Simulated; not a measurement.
Reactions of B2FGaH4 (`[BH2][Ga]([BH2])[F]`).

Isolated molecules relaxed with PBE0-D4/def2-TZVP; ΔE leaves out vibrations. CCSD(T)/CBS adds triple-zeta CCSD(T) − MP2 to the extrapolated MP2 energy (def2 sets, frozen cores). This one scheme is used for every species. Functionals use def2-TZVPP. Elements past krypton have def2 core potentials. For Ga, Ge, Te outer-core shells are correlated without core-valence functions, which leaves a few kJ/mol of doubt a bond. Scalar relativity is left out up to krypton. One conformer a species, not always the lowest.

```json
{"reaction": "`[BH2][Ga]([BH2])[F]` + `O[SiH2]F` → `BO[SiH2]F` + `[BH2][GaH][F]`", "ωB97X-V (eV)": "-1.55", "r2SCAN-D4 (eV)": "-1.55", "HF/CBS(def2) (eV)": "-1.71", "CCSD(T)/CBS(def2) (eV)": "-1.51"}
{"reaction": "`[BH2][Ga]([BH2])[F]` + H₂Te → `B[TeH]` + `[BH2][GaH][F]`", "ωB97X-V (eV)": "-0.93", "r2SCAN-D4 (eV)": "-1.03", "HF/CBS(def2) (eV)": "-0.89", "CCSD(T)/CBS(def2) (eV)": "-0.99"}
{"reaction": "`[BH2][Ga]([BH2])[F]` + `COCN` → `BNCOC` + `[BH2][GaH][F]`", "ωB97X-V (eV)": "-1.67", "r2SCAN-D4 (eV)": "-1.70", "HF/CBS(def2) (eV)": "-1.70", "CCSD(T)/CBS(def2) (eV)": "-1.64"}
{"reaction": "`[BH2][Ga]([BH2])[F]` + `S[CH2][GeH3]` → `BS[CH2][GeH3]` + `[BH2][GaH][F]`", "ωB97X-V (eV)": "-1.28", "r2SCAN-D4 (eV)": "-1.37", "HF/CBS(def2) (eV)": "-1.18", "CCSD(T)/CBS(def2) (eV)": "-1.27"}
```

Largest T1 diagnostic: 0.015, for `B[TeH]`.

Wall-clock times of runs on species here (3 to 13 atoms): PBE0-D4/def2-TZVPP single point (10 runs), 0.25 to 4.4 s each on 2 to 4 threads; PBE0-D4/def2-TZVP vibrational analysis (7 runs), 1.5 s to 2.8 min each on 2 threads. They ran on various AMD EPYC, Arm Neoverse and Intel Xeon processors (where recorded). Some hosts were shared, so the times are rough. The program was a development build.
